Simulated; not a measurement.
Input:

```yaml
crystal:
  periodic: [false, false, false]
  atoms:
    - { symbol: Sn, position_ang: [-0.26046, 0.058058, -0.229659] }
    - { symbol: Cl, position_ang: [-0.200782, 0.461815, 2.506655] }
    - { symbol: H, position_ang: [1.229421, -0.748926, 0.106072] }
    - { symbol: H, position_ang: [-0.218118, 1.746156, -0.54791] }
    - { symbol: H, position_ang: [-0.902837, -0.783858, -1.621339] }
    - { symbol: S, position_ang: [-2.761166, -0.216243, 0.853563] }
    - { symbol: H, position_ang: [-2.597855, -1.549213, 1.088626] }
    - { symbol: H, position_ang: [-1.787904, 0.15941, 1.991692] }
basis:
  gaussian: { orbitals: def2-SVP }
hamiltonian:
  xc: pbe
  dispersion: d4
md:
  timestep: 0.5
  n_steps: 200
  ensemble: nve
  temperature: 300.0
  initial_velocities: maxwell_boltzmann
  seed: 7024
```

Command:

```bash
$ dft run input.yaml --threads 2 --pin off --max-ram 3072MiB --backend cpu --events-out ev --progress --plain --runs-dir out
```

Hardware: 2 threads of Arm Neoverse V1, with other jobs on the host.

Roughly how long does this run take, and how much memory?

4.5 min, with a peak of 0.14 GiB, for 201 ionic steps.
